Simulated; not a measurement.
Results at the PBE0-D4/def2-TZVP geometry: LUMO energy (PBE0/def2-TZVPP) 0.03 eV; HOMO–LUMO gap (B3LYP/def2-TZVPP) 7.49 eV; HOMO energy (ωB97M-V/def2-TZVPP) -10.06 eV.

Each molecule was computed in one conformer, which needn't be the lowest.

(1) Which molecule gave them?
A. `C[N](C)[Ge]([CH3])([SiH3])[GeH3]`
B. `[CH3][Ge]([CH3])([SH])[SH]`
C. `[OH][GeH]([OH])[GeH3]`
D. `[OH][GeH2][F]`

Answers

(1) C. The others give `[CH3][Ge]([CH3])([SH])[SH]`: -0.01, 6.52, -9.19; `[OH][GeH2][F]`: 0.27, 8.96, -11.65; `C[N](C)[Ge]([CH3])([SiH3])[GeH3]`: -0.05, 5.66, -8.25.

B3LYP here is the variant with VWN-RPA as its local correlation; programs differ in this.

Wall time of a run on species here: PBE0-D4/def2-TZVP vibrational analysis, 44 s. It ran on 2 threads of AMD EPYC 7R13. Shared host; development build.
